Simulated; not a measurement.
**Errors in the atomisation enthalpy at 298 K**

8 molecules with two or more fluorines; the atomisation enthalpy at 298 K in kJ/mol, computed less measured. Shapes, held fixed at every level: PBE0-D4/def2-TZVP. Thermal terms are harmonic and unscaled (PBE0-D4/def2-TZVP); the spin-orbit lowering of the free atoms is taken from their spectra. Programs: an electronic-structure code. Measured values: Active Thermochemical Tables, CRC Handbook of Chemistry and Physics, NIST-JANAF tables.

Levels: A = HF/def2-SVP; B = BHLYP-D4/def2-TZVPP; C = r2SCAN0-D4/def2-TZVPP.

| molecule | from tabulated heats | A | B | C |
| --- | --- | --- | --- | --- |
| BClF2 (chlorodifluoroborane) | 1736 | -390 | -84 | -25 |
| SOF2 (thionyl fluoride) | 1229 | -773 | -131 | -37 |
| CClF3 (SMILES FC(F)(F)Cl) | 1787 | -639 | -153 | -56 |
| CHBrF2 (bromodifluoromethane) | 1630 | -568 | -115 | -44 |
| C2ClF3 (chlorotrifluoroethylene) | 2299 | -836 | -181 | -66 |
| C2HF3 (trifluoroethylene) | 2378 | -773 | -148 | -58 |
| C2Cl4F2 (1,1,1,2-tetrachloro-2,2-difluoroethane) | 2568 | -976 | -180 | -22 |
| Si(CH3)F3 (methyltrifluorosilane) | 3292 | -851 | -92 | -28 |

**Question.** Sum up the errors.

**Answer.** 
| level | kind | mean error | mean absolute error | worst case |
| --- | --- | --- | --- | --- |
| HF/def2-SVP | Hartree–Fock | -725.8 | 725.8 | C2Cl4F2 |
| BHLYP-D4/def2-TZVPP | global hybrid | -135.5 | 135.5 | C2ClF3 |
| r2SCAN0-D4/def2-TZVPP | global hybrid | -42.0 | 42.0 | C2ClF3 |

On this set r2SCAN0-D4/def2-TZVPP has the smallest mean absolute error and HF/def2-SVP the largest. HF/def2-SVP is too low in 8 of 8; BHLYP-D4/def2-TZVPP is too low in 8 of 8; r2SCAN0-D4/def2-TZVPP is too low in 8 of 8. The heats of C2ClF3 come from older tables and can be uncertain by 10 kJ/mol or more. The tabulated values of BClF2, SOF2, C2HF3, C2Cl4F2, Si(CH3)F3 are in doubt (older tables, estimates, or at odds with other calculations) and kept here. Over the 3 molecules whose values aren't doubted the mean absolute errors are A 681.0; B 149.7; C 55.3. Hartree–Fock lacks correlation and underbinds. Relativity is left out for Br. The set is small.

Timing: 32 timed runs behind this (inputs of 4 to 8 atoms) needed 0.55 s to 2.3 min of wall time each (median 2.6 s), on 1 to 4 threads of various AMD EPYC, Arm Neoverse and Intel Xeon processors (where recorded), plus one NVIDIA H100 GPU for 4 of the runs. For example: BHLYP-D4/def2-TZVPP single point (8 runs), 1 to 5.5 s each on 2 to 4 threads, plus one NVIDIA H100 GPU for one of the runs; PBE0-D4/def2-TZVP vibrational analysis (7 runs), 13 to 76 s each on 2 to 4 threads, plus one NVIDIA H100 GPU for one of the runs. This isn't a like-for-like benchmark. Some hosts and some GPUs were shared with other jobs. The program was a development build.
